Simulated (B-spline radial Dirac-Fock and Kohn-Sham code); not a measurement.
## Auger decay of the 4d5/2 hole in Fm³⁺

System: Fm³⁺ in the configuration [Rn] 5f11.

The computed values come from a B-spline atomic structure program: independent-particle radiative and Coulomb Auger rates from relativistic LDA hole-state orbitals, with Dirac-Fock energies. Kinetic energies are configuration averages from the vacuum level; the two-hole energies are estimated from single-hole states.

| transition | kinetic energy (eV) | width (meV) | share (%) |
| --- | --- | --- | --- |
| N5-N7O3 | – | 848 | 14.5 |
| N5-N6O5 | – | 764 | 13.0 |
| N5-N7O4 | – | 861 | 14.7 |
| N5-N7O5 | – | 1490 | 25.4 |
| N5-N7P1 | – | 180 | 3.1 |
| N5-N7P2 | – | 159 | 2.7 |
| N5-N7P3 | – | 123 | 2.1 |
| N5-O3O5 | 531.3 | 118 | 2.0 |
| N5-O4O5 | 654.3 | 121 | 2.1 |
| N5-O5O5 | 669.1 | 133 | 2.3 |

A dash stands for an energy that rests on an unreliable hole state.

Coster-Kronig rates are the weakest part of this model and often come out 1.5 to 2.5 times too large. The listed channels hold 82 % of the non-radiative rate. Summed by principal shells, of 5.86 eV in all: NNO 74.0 %, NOO 16.3 %, NNP 8.6 %, NOP 1.2 %.
